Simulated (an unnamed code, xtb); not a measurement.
One start, two levels: [TaF4]+ (intended: SMILES [F][Ta+]([F])([F])[F]), all coordinates scaled by 1.25.

```xyz
5

Ta    -0.0054    -0.0011     0.0034
F     -1.4765     0.4133    -1.6086
F      1.6876     1.4267    -0.1556
F      0.7776    -2.0710    -0.2267
F     -0.9835     0.2320     1.9876
```
Charge +1, spin multiplicity 1.

With GFN2-xTB in xtb 6.7.1 the first stationary point (minimum) lies 2.43 eV below the start; the intended bonds are there; point group Td.

Q: What does B3LYP (VWN5)/def2-TZVP with def2 ECPs, restricted as run in the unnamed code give from the same start?

A: The same connectivity: the first stationary point (minimum) lies 7.65 eV below the start; the intended bonds are there; point group Td.
Bonds (Å): Ta1–F2 1.812, Ta1–F3 1.812, Ta1–F4 1.812, Ta1–F5 1.812; angles (°): F2–Ta1–F3 109.5, F2–Ta1–F4 109.5, F2–Ta1–F5 109.5, F3–Ta1–F4 109.5, F3–Ta1–F5 109.5, F4–Ta1–F5 109.5. Spin–orbit coupling is left out, which matters for heavy atoms. Bonds are judged by distance (1.2 times the sum of covalent radii, 1.32 for bridging hydrogen, 1.5 where pieces are held stiffly; atoms across a flat four-ring of two O, N, S or halogen bridges, and doubly bridged s-block atoms, are not joined).
